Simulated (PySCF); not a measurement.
Ranking problems on computed properties.

All species are isolated and taken at one optimised geometry (atoms past krypton carry core potentials, spin–orbit coupling is left out); the electronic structure was computed with PySCF and density fitting.

The conformers computed, where there is a choice (atom-mapped SMILES and torsion angles):
- `[H]/[N:6]=[CH:5]\[C:3]([C:2]#[CH:1])=[CH2:4]`: C2–C3–C5–N6 0°
- `[CH2:1]=[CH:2][CH2:3][NH:4][GeH2:5][CH3:6]`: C1–C2–C3–N4 -8°, C2–C3–N4–Ge5 153°, C3–N4–Ge5–C6 61°
- `[CH2:1]=[CH:2][C@H:3]([F:4])/[CH:5]=[CH:6]/[CH2:7][CH3:8]`: C1–C2–C3–F4 4°, C2–C3–C5–C6 -115°, C5–C6–C7–C8 122°
- `[CH2:1]=[C:2]([S:3][CH3:4])[Se:5][CH3:6]`: C1–C2–S3–C4 -12°, C1–C2–Se5–C6 119°
- `[CH3:1][C:2]#[C:3][GeH2:4][CH2:5][GeH3:6]`: C3–Ge4–C5–Ge6 -60°
- `[CH2:1]=[CH:2]/[CH:3]=[CH:4]\[C:5]#[N:6]`: C1–C2–C3–C4 180°
- `[N:1]#[C:2][Si@@H:3]([SiH3:4])[CH:5]1[CH2:6][CH2:7]1`: C2–Si3–C5–C6 84°

The conformers of `F[C@]12CC[C@H](CC1)C2` and `F[C@]12CCC[C@H](C1)C2` aren't listed.

(1) Rank by electronic spatial extent ⟨r²⟩ about the centre of nuclear charge, highest first (CAM-B3LYP/def2-SVPD at PBE0-D3(BJ)/def2-SVP geometries).
A. `[H]/N=C\C(=C)C#C`
B. `C=C(SC)[Se]C`
C. `C=CC[NH][GeH2][CH3]`
D. `C=C[C@H](F)/C=C/CC`
E. `[GeH2]([C]#CC)[CH2][GeH3]`

(2) By how much do the two ends of that ranking differ?

(3) Rank by smallest rotational constant, highest first (PBE0-D3(BJ)/def2-SVP).
A. `CC#[C][GeH2][CH2][GeH3]`
B. `N#C[Si@@H]([SiH3])C1CC1`
C. `[NH3]->[Hf](<-[NH3])([Cl])([Cl])([Cl])[Cl]`
D. `C=CC[NH][GeH2][CH3]`
E. `B[AsH]C`
F. `C=C/C=C\C#N`
G. `C=C[C@H](F)/C=C/CC`
H. `C=C1C=C1Cl`

(4) Rank by vertical ionisation energy, lowest first (ΔSCF CAM-B3LYP/def2-SVPD at PBE0-D3(BJ)/def2-SVP geometries).
A. `C1C[C@H]2CC[C@]1(F)C2`
B. `[H]/N=C\C(=C)C#C`
C. `C=CC[NH][GeH2][CH3]`
D. `C=C1C=C1Cl`
E. `C=C/C=C\C#N`
F. `[C@]12(F)CCC[C@H](C1)C2`

(5) Rank by dipole moment, highest first (CAM-B3LYP/def2-SVPD at PBE0-D3(BJ)/def2-SVP geometries).
A. `C1C(=C)C=1Cl`
B. `[H]/N=C\C(=C)C#C`
C. `[NH3]->[Hf](<-[NH3])([Cl])([Cl])([Cl])[Cl]`
D. `C(/CC)=C\[C@H](C=C)F`
E. `CC#[C][GeH2][CH2][GeH3]`
F. `C=CC[NH][GeH2][CH3]`
G. `C=C/C=C\C#N`
H. `C=C(SC)[Se]C`

(6) By how much do the two ends of that ranking differ?

(7) Rank by lowest triplet excitation (Tamm–Dancoff), highest first (TDA CAM-B3LYP/def2-SVPD at PBE0-D3(BJ)/def2-SVP geometries).
A. `C=C1C=C1Cl`
B. `[H]/N=C\C(=C)C#C`
C. `C1C[C@]2(F)C[C@@H](C2)C1`
D. `C=CC[NH][GeH2][CH3]`
E. `C=C/C=C\C#N`
F. `[NH3]->[Hf](<-[NH3])([Cl])([Cl])([Cl])[Cl]`

(8) By how much do the two ends of that ranking differ?

(9) Rank by HOMO energy, highest first (CAM-B3LYP/def2-SVPD at PBE0-D3(BJ)/def2-SVP geometries).
A. `C=CC[NH][GeH2][CH3]`
B. `C=C(SC)[Se]C`
C. `[GeH2]([CH2][GeH3])[C]#CC`
D. `F[C@]12CCC[C@H](C1)C2`
E. `[NH3]->[Hf](<-[NH3])([Cl])([Cl])([Cl])[Cl]`
F. `C=C/C=C\C#N`

(10) By how much do the two ends of that ranking differ?

Results:

(1) E (1930 bohr²), D (1589 bohr²), C (1290 bohr²), B (1239 bohr²), A (580 bohr²).

(2) By 1350 bohr², between `CC#[C][GeH2][CH2][GeH3]` and `[H]/N=C\C(=C)C#C`.

(3) E (4.557 GHz), H (2.014 GHz), F (1.670 GHz), D (0.898 GHz), B (0.832 GHz), G (0.730 GHz), C (0.614 GHz), A (0.540 GHz).

(4) D (8.34 eV), C (8.53 eV), E (9.45 eV), B (9.63 eV), F (10.39 eV), A (10.49 eV).

(5) G (4.39 D), B (2.71 D), D (2.23 D), H (2.08 D), A (1.63 D), F (1.33 D), E (0.95 D), C (0.10 D).

(6) By 4.29 D, between `C=C/C=C\C#N` and `[NH3]->[Hf](<-[NH3])([Cl])([Cl])([Cl])[Cl]`.

(7) C (7.94 eV), F (5.02 eV), D (4.39 eV), A (3.43 eV), B (3.14 eV), E (2.79 eV).

(8) By 5.15 eV, between `F[C@]12CCC[C@H](C1)C2` and `C=C/C=C\C#N`.

(9) B (-7.51 eV), A (-7.90 eV), F (-8.66 eV), C (-8.82 eV), E (-9.14 eV), D (-9.65 eV).

(10) By 2.14 eV, between `C=C(SC)[Se]C` and `F[C@]12CCC[C@H](C1)C2`.

Wall times with 8 to 19 atoms in the input: PBE0-D3(BJ)/def2-SVP geometry optimisation (8 runs), 7.8 s to 5.4 min each; TDDFT CAM-B3LYP/def2-SVPD (10 runs), 21 s to 18 min each. They ran on one thread of various AMD EPYC, Arm Neoverse and Intel Xeon processors (where recorded). The times give a sense of scale, and aren't a controlled comparison. Some hosts were shared with other jobs, which can slow a run.
